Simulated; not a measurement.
`[NH2][Nb]([F])(=[S])[Cl]` + CH₃OH → `C[O][Nb]([NH2])(=[S])[Cl]` + H–F at 600 K and 1 bar (ligand exchange at the Nb–F bond).

Isolated molecules relaxed with PBE0-D4/def2-TZVP; ΔE leaves out vibrations. CCSD(T)/CBS is the MP2 limit (def2-TZVPP, def2-QZVPP) plus CCSD(T) − MP2 in def2-TZVPP, frozen cores. This one scheme is used for every species. Elements past krypton have def2 core potentials. For Nb outer-core shells are correlated without core-valence functions, which leaves a few kJ/mol of doubt a bond. Each species was taken in one conformer, which may not be the lowest.

```
                    species  CCSD(T)/CBS energy (Eh)  H − E (kJ/mol)  S (J/(mol·K))
 `[NH2][Nb]([F])(=[S])[Cl]`              -1070.38350           138.3          446.1
                      CH₃OH               -115.61712           163.6          277.3
`C[O][Nb]([NH2])(=[S])[Cl]`              -1085.60252           260.3          526.8
                        H–F               -100.39570            42.3          194.0
```

H − E and S are ideal-gas, rigid-rotor, harmonic terms from PBE0-D4/def2-TZVP, for one conformer and one mirror image of each species. 1 Eh = 2625.50 kJ/mol, R = 8.31446 J/(mol·K).

**Question.** By hand: ΔE, ΔH, ΔS and ΔG.

**Answer.** ΔE = (-1085.60252) + (-100.39570) − (-1070.38350) − (-115.61712) = 0.00240 Eh = 6.3 kJ/mol. Δ(H − E) = 260.3 + 42.3 − 138.3 − 163.6 = 0.7, so ΔH = 7.0 kJ/mol. ΔS = 526.8 + 194.0 − 446.1 − 277.3 = -2.6 J/(mol·K). ΔG = 7.0 − 600 × (-2.6)/1000 = 8.6 kJ/mol.

**Question.** By hand: the equilibrium constant, and the temperature at which ΔG would vanish if ΔH and ΔS stayed fixed.

**Answer.** log₁₀ K = −ΔG/(RT ln 10) = -0.7. ΔH and −TΔS have one sign here, so there is no such temperature.

The number of gas molecules stays the same, so ΔS is small and ΔH decides. A doubt of 5 kJ/mol in ΔE shifts log₁₀ K by 0.4 here. Other conformers and mirror images would add mixing entropy, several J/(mol·K) or more a flexible species. These are equilibria of isolated gas molecules and say nothing of rates. Largest T1 diagnostic: 0.023 (customary marks: 0.02 for closed shells, 0.045 for open ones).

ΔS is within the doubt of such terms, so its sign, and with it that verdict, could turn.

Wall times of runs on species here (2 to 11 atoms): PBE0-D4/def2-TZVPP single point (4 runs), 0.15 to 7 s each on 2 to 4 threads, plus one NVIDIA H100 GPU for one of the runs; MP2/def2-QZVPP single point (2 runs), 8 to 14 s each on 3 to 4 threads, plus one NVIDIA H100 GPU for one of the runs; PBE0-D4/def2-TZVP relaxation (4 runs), 0.76 to 23 s each on 2 to 4 threads, plus one NVIDIA H100 GPU for one of the runs; PBE0-D4/def2-TZVP vibrational analysis (4 runs), 1.2 s to 2.2 min each on 2 to 4 threads, plus one NVIDIA H100 GPU for one of the runs. The processor was AMD EPYC 7R43 (where recorded). Some hosts and some GPUs were shared, so the times are rough. The program was a development build.
